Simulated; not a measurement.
The numbers below are computed, except where a source is named.
Fl, configuration [Rn] 5f14 6d10 7s1.5 7p2.5 (fractional occupations, a model configuration). Level of theory: scalar-relativistic Kohn-Sham, PBE, spin-polarised, spherical densities, finite nucleus; open shells are filled with parallel spins first (spin-orbit coupling, left out, can overturn this in heavy ions); Fermi nuclear charge, rms radius 6.1 fm (estimated from 0.836 A^(1/3) + 0.57 fm) (a radial shooting solver on a logarithmic mesh with Libxc functionals).

Normalised radial functions P(r) = r R(r), r in bohr:

r            7s up
0.0009876   0.0617
0.00136     0.0694
0.001888    0.0757
0.0026      0.0788
0.003581    0.0763
0.004971    0.0645
0.006845    0.0408
0.009502    0.0022
0.01309    -0.0461
0.01802    -0.0917
0.02502    -0.1091
0.03445    -0.0672
0.04782     0.0397
0.06586     0.1406
0.0907      0.1154
0.1259     -0.0768
0.1734     -0.2054
0.2388     -0.0154
0.3315      0.2705
0.4565      0.0998
0.6337     -0.3514
0.8727     -0.2951
1.202       0.2998
1.668       0.7674
2.297       0.7250
3.164       0.4092
4.392       0.1359
6.048       0.0256
8.396       0.0022
11.56       0.0001

7s up: eigenvalue -16.632 eV, 6 radial nodes at r = 0.00965, 0.0430, 0.112, 0.242, 0.490, 1.04 bohr, <r> = 2.16 bohr, 90 % of the charge inside 3.13 bohr.

Run time: the calculation behind this took 0.41 s of wall time on one thread (processor not recorded).
